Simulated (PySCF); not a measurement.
Here is a job for PySCF.
```python
from pyscf import gto, scf, cc

mol = gto.M(
    atom='''
B    -0.000000    0.000000   -0.000000
F    -0.006598    1.300362   -0.000881
F     1.129442   -0.644465    0.003252
F    -1.122844   -0.655897   -0.002371
''',
    basis='6-31g',
    charge=0,
    spin=0,
    verbose=5,
)

mf = scf.RHF(mol)
mf = mf.density_fit(auxbasis='def2-universal-jkfit')
mf.kernel()

mycc = cc.CCSD(mf)
mycc.kernel()
print('E(CCSD) = %.10f' % mycc.e_tot)
mf.analyze()
```

Problem. What total energy does PySCF with DF-CCSD/6-31G give?

Solution. -323.498240 Ha

Problem. What is the computed SCF-reference HOMO energy (DF-CCSD/6-31G)?

Solution. -18.27 eV

Problem. Give the SCF-reference dipole moment at the level DF-CCSD/6-31G.

Solution. 0.00 D
